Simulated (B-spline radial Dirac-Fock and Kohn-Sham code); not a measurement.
The K-LL Auger spectrum of Db²⁹⁺

System: dubnium as Db²⁹⁺, 1s2 2s2 2p6 3s2 3p6 3d10 4s2 4p6 4d10 4f14 5s2 5p6 5d8 (predicted ground configuration).

Input file task.json (cfg lists n, l and occupation; rrms is the nuclear radius in fm):

```json
{"items": [{
  "Z": 105,
  "q": 29,
  "cfg": [[1, 0, 2], [2, 0, 2], [2, 1, 6], [3, 0, 2], [3, 1, 6], [3, 2, 10], [4, 0, 2], [4, 1, 6], [4, 2, 10], [4, 3, 14], [5, 0, 2], [5, 1, 6], [5, 2, 8]],
  "A": 268,
  "rrms": 5.9599,
  "do": ["binding", "quiet", "double"]
}]}
```

Run with: `python xray_run.py task.json out`

Calculated with a radial B-spline solver, using ΔSCF Dirac-Fock with Breit, self-energy and vacuum polarisation, finite nucleus, configuration average. The two-hole levels come from diagonalising the Coulomb interaction among the jj configurations; intensities are independent-particle Coulomb rates. Kinetic energies are from the vacuum level. Correlation energy is missing from these numbers. Open outer shells are spectators and are not coupled to the holes. The rates lack the Breit term, which in heavy atoms raises K-L1L1 and K-L1L2. Labels follow the leading weight; the literature often keeps the label of the LS limit.

```
kinetic energy (eV)  J  leading jj holes (weight)  leading LS term (weight)  intensity (%)
            95657.5  0                L1L1 (1.00)                ¹S0 (1.00)           19.4
            96672.9  1                L1L2 (1.00)                ³P1 (0.66)           29.7
            96736.9  0                L1L2 (1.00)                ³P0 (1.00)            6.3
            97549.9  0                L2L2 (1.00)                ³P0 (0.66)            2.1
           104153.3  1                L1L3 (1.00)                ¹P1 (0.66)            8.6
           104285.6  2                L1L3 (1.00)                ³P2 (1.00)            3.1
           105163.7  2                L2L3 (1.00)                ¹D2 (0.67)           24.3
           105199.7  1                L2L3 (1.00)                ³P1 (1.00)            0.3
           112633.5  0                L3L3 (1.00)                ¹S0 (0.66)            0.4
           112710.5  2                L3L3 (1.00)                ³P2 (0.67)            5.7
```

The strongest line, by its leading LS label ³P1, lies at 96672.9 eV. The mean weight of the leading component is 1.00 in jj and 0.80 in LS coupling, so jj labels describe these levels better.
